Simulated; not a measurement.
The numbers below are computed, except where a source is named.
Species: Ir. Configuration: [Xe] 4f14 5d7 6s2.

Level of theory: scalar-relativistic Kohn-Sham, B86b exchange with PBE correlation, spin-polarised, spherical densities, point nucleus; open shells are filled with parallel spins first (spin-orbit coupling, left out, can overturn this in heavy ions) (a radial shooting solver on a logarithmic mesh with Libxc functionals).

Energy parts (hartree):
part                       energy
total                 -17828.9066
kinetic                19827.2590
electron-nucleus      -44245.5912
Hartree                 6936.8289
exchange-correlation    -347.4034

Orbitals (lengths in bohr, moments of r in powers of bohr):
| orbital | occ. | eigenvalue (hartree) | <r> |
|---|---|---|---|
| 1s down | 1 | -2798.276 | 0.01743 |
| 1s up | 1 | -2798.275 | 0.01743 |
| 2s up | 1 | -489.5017 | 0.07359 |
| 2s down | 1 | -489.4951 | 0.07359 |
| 2p up | 3 | -425.1847 | 0.06624 |
| 2p down | 3 | -425.1793 | 0.06624 |
| 3s up | 1 | -114.4900 | 0.1904 |
| 3s down | 1 | -114.4877 | 0.1904 |
| 3p up | 3 | -95.68707 | 0.1913 |
| 3p down | 3 | -95.68452 | 0.1913 |
| 3d up | 5 | -75.01139 | 0.1733 |
| 3d down | 5 | -75.00673 | 0.1733 |
| 4s up | 1 | -24.42660 | 0.4232 |
| 4s down | 1 | -24.42025 | 0.4233 |
| 4p up | 3 | -18.26100 | 0.4505 |
| 4p down | 3 | -18.25514 | 0.4505 |
| 4d up | 5 | -10.69428 | 0.4784 |
| 4d down | 5 | -10.68747 | 0.4783 |
| 5s up | 1 | -3.62153 | 0.9795 |
| 5s down | 1 | -3.57180 | 0.9757 |
| 4f up | 7 | -2.28706 | 0.5360 |
| 4f down | 7 | -2.27605 | 0.5344 |
| 5p up | 3 | -2.03699 | 1.136 |
| 5p down | 3 | -1.97420 | 1.132 |
| 5d up | 5 | -0.29227 | 1.701 |
| 6s up | 1 | -0.24836 | 2.846 |
| 5d down | 2 | -0.22514 | 1.751 |
| 6s down | 1 | -0.21452 | 2.970 |
| 6p up | 0 | -0.04998 | 4.472 |
| 6p down | 0 | -0.03880 | 4.897 |

The highest occupied level is 6s down at -5.837 eV. Spin moment in Bohr magnetons: 3. For comparison, the ionisation energy in NIST's Atomic Spectra Database is 8.967 eV (measured). In exact Kohn-Sham theory the highest level is minus the ionisation energy, but local and semilocal functionals leave it too shallow, through self-interaction and a potential that decays too fast; potentials with the right tail come closer.

Time and hardware: the calculation behind this needed 0.4 s of wall time on one thread (processor not recorded).
